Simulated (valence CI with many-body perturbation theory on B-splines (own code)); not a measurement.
Values are calculated unless marked as measured or tabulated.
## Level structure of Fm XCVI

Method: relativistic CI+MBPT: three valence electrons over a frozen Dirac-Fock core [He], a basis of 11 s, 11 p, 9 d, 7 f, 5 g, 2 h, 1 i functions for each j, with the one-electron correlation potential Σ1 (screened to all orders), the two-electron term Σ2, the three-electron term Σ3, Breit, model QED; selected single and double excitations, second order for the rest (own B-spline code, finite nucleus).

No measured spectrum was set against this ion. As an estimate, large intervals hold to a few tenths of a per cent, small ones and those within an open d or f shell to about a per cent.

Levels 1 to 45 of 96, with energies above the lowest level, (2s^2 2p1/2) J=1/2. "Leading %" is the weight of the configuration and term that name the level; weights of strongly mixed levels are sums over their largest components and can fall short. In the jj column 3d3/2^4 stands for four electrons in 3d with j = 3/2.

```
No.  Configuration  Term    J  E (eV)  Leading %   Second component              Leading jj      g
  1         2s2.2p   2P°  1/2       0        100                         2s^2 2p1/2 (100 %)  0.561
  2         2s.2p2    4P  1/2     471         46     33 % 2s.2p2 2S      2s 2p1/2^2 (100 %)  1.925
  3         2s2.2p   2P°  3/2    6213         99                          2s^2 2p3/2 (99 %)  1.265
  4         2s.2p2    4P  3/2    6543         89      8 % 2s.2p2 2D  2s 2p1/2 2p3/2 (100 %)  1.577
  5         2s.2p2    2D  5/2    6585         66     34 % 2s.2p2 4P  2s 2p1/2 2p3/2 (100 %)  1.255
  6         2s.2p2    2D  3/2    6707         60     40 % 2s.2p2 2P  2s 2p1/2 2p3/2 (100 %)  0.944
  7         2s.2p2    2P  1/2    6709         67     33 % 2s.2p2 4P  2s 2p1/2 2p3/2 (100 %)  1.275
  8            2p3   2P°  3/2    7184         50       27 % 2p3 2D°    2p1/2^2 2p3/2 (99 %)  1.269
  9         2s.2p2    4P  5/2   12777         66     34 % 2s.2p2 2D      2s 2p3/2^2 (100 %)  1.387
 10         2s.2p2    2S  1/2   12948         67     21 % 2s.2p2 4P      2s 2p3/2^2 (100 %)  1.888
 11         2s.2p2    2P  3/2   12949         57     33 % 2s.2p2 2D      2s 2p3/2^2 (100 %)  1.138
 12            2p3   4S°  3/2   13315         56       44 % 2p3 2D°   2p1/2 2p3/2^2 (100 %)  1.405
 13            2p3   2D°  5/2   13332        100                      2p1/2 2p3/2^2 (100 %)  1.124
 14            2p3   2P°  1/2   13428        100                      2p1/2 2p3/2^2 (100 %)  0.561
 15            2p3   2P°  3/2   19604         50       28 % 2p3 2D°         2p3/2^3 (100 %)  1.260
 16         2s2.3s    2S  1/2   22450         98                             2s^2 3s (98 %)  1.959
 17         2s2.3p   2P°  1/2   22596         97                          2s^2 3p1/2 (97 %)  0.630
 18       2s.2p.3s   4P°  1/2   22761         86  13 % 2s.2p.3s 2P°      2s 2p1/2 3s (99 %)  2.342
 19       2s.2p.3s   4P°  3/2   22795         57  43 % 2s.2p.3s 2P°     2s 2p1/2 3s (100 %)  1.478
 20       2s.2p.3s   2P°  1/2   22853         96                         2s 2p1/2 3s (99 %)  0.604
 21       2s.2p.3p    4D  1/2   22882         72   22 % 2s.2p.3p 2P  2s 2p1/2 3p1/2 (100 %)  0.217
 22       2s.2p.3p    4D  3/2   22914         38   36 % 2s.2p.3p 2D  2s 2p1/2 3p1/2 (100 %)  1.032
 23       2s.2p.3p    4P  1/2   23003         44   32 % 2s.2p.3p 2S   2s 2p1/2 3p1/2 (99 %)  1.848
 24         2p2.3s    4P  1/2   23307         44     32 % 2p2.3s 2S       2p1/2^2 3s (98 %)  1.961
 25         2p2.3p   2P°  1/2   23416         47    37 % 2p2.3p 4D°    2p1/2^2 3p1/2 (98 %)  0.622
 26         2s2.3p   2P°  3/2   24432         99                          2s^2 3p3/2 (99 %)  1.303
 27         2s2.3d    2D  3/2   24512         98                          2s^2 3d3/2 (98 %)  0.770
 28       2s.2p.3p    4P  3/2   24742         32   26 % 2s.2p.3p 4D  2s 2p1/2 3p3/2 (100 %)  1.375
 29       2s.2p.3p    2D  5/2   24778         43   40 % 2s.2p.3p 4D   2s 2p1/2 3p3/2 (99 %)  1.276
 30       2s.2p.3p    2D  3/2   24788         42   26 % 2s.2p.3p 2P  2s 2p1/2 3p3/2 (100 %)  1.213
 31       2s.2p.3p    2P  1/2   24792         45   22 % 2s.2p.3p 2S  2s 2p1/2 3p3/2 (100 %)  1.347
 32       2s.2p.3d   4F°  3/2   24808         66  14 % 2s.2p.3d 2D°  2s 2p1/2 3d3/2 (100 %)  0.581
 33       2s.2p.3d   2F°  5/2   24845         39  36 % 2s.2p.3d 4F°  2s 2p1/2 3d3/2 (100 %)  0.959
 34       2s.2p.3d   2P°  3/2   24865         30  26 % 2s.2p.3d 2D°  2s 2p1/2 3d3/2 (100 %)  1.087
 35       2s.2p.3d   4D°  1/2   24871         51  43 % 2s.2p.3d 2P°  2s 2p1/2 3d3/2 (100 %)  0.456
 36         2s2.3d    2D  5/2   24938         98                          2s^2 3d5/2 (98 %)  1.173
 37       2s.2p.3d   4P°  5/2   25240         32  31 % 2s.2p.3d 4D°  2s 2p1/2 3d5/2 (100 %)  1.281
 38         2p2.3p   2P°  3/2   25262         24    14 % 2p2.3p 4D°    2p1/2^2 3p3/2 (75 %)  1.259
 39       2s.2p.3d   2F°  7/2   25276         43  34 % 2s.2p.3d 4F°  2s 2p1/2 3d5/2 (100 %)  1.191
 40       2s.2p.3d   2F°  5/2   25291         43  28 % 2s.2p.3d 2D°  2s 2p1/2 3d5/2 (100 %)  1.067
 41       2s.2p.3d   2P°  3/2   25307         30  22 % 2s.2p.3d 2D°   2s 2p1/2 3d5/2 (76 %)  1.184
 42         2p2.3d    2D  3/2   25334         44     31 % 2p2.3d 4F    2p1/2^2 3d3/2 (99 %)  0.768
 43         2p2.3d    2D  5/2   25768         38     17 % 2p2.3d 4D    2p1/2^2 3d5/2 (99 %)  1.172
 44       2s.2p.3s   4P°  5/2   28998        100                        2s 2p3/2 3s (100 %)  1.530
 45       2s.2p.3s   2P°  3/2   29044         74  26 % 2s.2p.3s 4P°     2s 2p3/2 3s (100 %)  1.353
```

The ionisation energy to 2s2 1S_0 of the next ion comes out as 39101 eV (NIST: 39100 ± 400 eV (theoretical)). All 96 levels together are meant to be complete up to 31334 eV.

The calculation behind this took 2.3 min of wall time on one thread of Arm Neoverse V1. The host was shared with other jobs, which can slow a run.
